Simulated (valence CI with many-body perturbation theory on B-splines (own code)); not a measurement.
# Forbidden lines of Md⁷⁹⁺

Computed by relativistic CI+MBPT: four valence electrons over a frozen Dirac-Fock core [Ar], radial functions for each j: 9 s, 9 p, 10 d, 8 f, 5 g, 3 h, 1 i, with the one-electron correlation potential Σ1, the two-electron term Σ2, the three-electron term Σ3, Breit, model QED; selected CI, second order for the rest (own B-spline code, finite nucleus).

No measured spectrum was set against this ion. As an estimate, large intervals hold to a few tenths of a per cent, small ones and those within an open d or f shell to about a per cent. Only levels of the ground parity were solved; by the run's estimate the other parity begins above the list, which can be wrong where configurations are misplaced.

Lines 1 to 5 of 5 in falling wavelength, among levels below 2750400 cm⁻¹, chosen from the decays that carry over 1 % of a level's rate. Wavelengths and rates use the calculated energies. Electric multipoles are in the length gauge, E1 and E2 with the static RPA response of the core. S is in atomic units (e²a₀⁴ for E2 and M2, e²a₀⁶ for E3), for M1 in squared Bohr magnetons. Weak lines are less certain than strong ones. Lines between different terms over intervals too small for the method are left out, as are lines whose strength nearly cancels.

Levels are named by their leading jj configuration (3d3/2^4 stands for four electrons in 3d with j = 3/2), which in mixed levels can hold well under half, so a name can repeat and another be missing.

```
λ vac (Å)                Upper                Lower  Type   A (s⁻¹)  S (a.u.)
     3010  (3d3/2^3 3d5/2) J=3  (3d3/2^3 3d5/2) J=2    M1  2.95e+02  2.09e+00
    961.0  (3d3/2^3 3d5/2) J=3  (3d3/2^3 3d5/2) J=4    M1  6.98e+03  1.61e+00
    525.1  (3d3/2^3 3d5/2) J=2  (3d3/2^3 3d5/2) J=1    M1  6.13e+04  1.65e+00
    41.31  (3d3/2^3 3d5/2) J=1        (3d3/2^4) J=0    M1  3.13e+08  2.46e+00
    38.29  (3d3/2^3 3d5/2) J=2        (3d3/2^4) J=0    E2  1.94e+05  7.13e-05
```

The run behind this took 44 s (wall time) on one thread of Arm Neoverse V1. The host was shared with other jobs, which can slow a run.
